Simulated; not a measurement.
def2 core potentials replace the inner electrons of Te.

B3LYP has the VWN-RPA correlation part, as in Gaussian. 

## C$_{4}$H$_{10}$OTe, SMILES `C(CC)C[Te]O` (charge 0, multiplicity 1)

All values below come from B3LYP-D3(BJ)/def2-TZVP // B3LYP-D3(BJ)/def2-SVP.

```json
{
 "HOMO": "-5.78 eV",
 "dipole_moment": "2.19 D",
 "LUMO": "-1.84 eV",
 "HOMO–LUMO gap": "3.94 eV",
 "vertical ionisation energy (Delta-SCF)": "8.08 eV",
 "adiabatic ionisation energy (no zero-point term)": "7.69 eV",
 "hole reorganisation energy (four-point)": "0.558 eV",
 "total_energy": "-501.8995 Ha"
}
```

```xyz
16

C     -1.9726     1.1168    -0.5574
C     -1.1979    -0.1981    -0.4812
C      0.1196    -0.0682     0.2911
C      0.9027    -1.3722     0.3556
Te     2.8555    -1.1292     1.3055
O      3.3691     0.4802     0.1875
H     -2.9108     1.0021    -1.1227
H     -1.3759     1.9001    -1.0536
H     -2.2313     1.4866     0.4487
H     -0.9846    -0.5641    -1.5013
H     -1.8246    -0.9739    -0.0056
H      0.7518     0.6970    -0.1913
H     -0.0836     0.2935     1.3145
H      0.3878    -2.1430     0.9529
H      1.0873    -1.7840    -0.6471
H      3.1074     1.2563     0.7043
```
Charge 0, spin multiplicity 1.
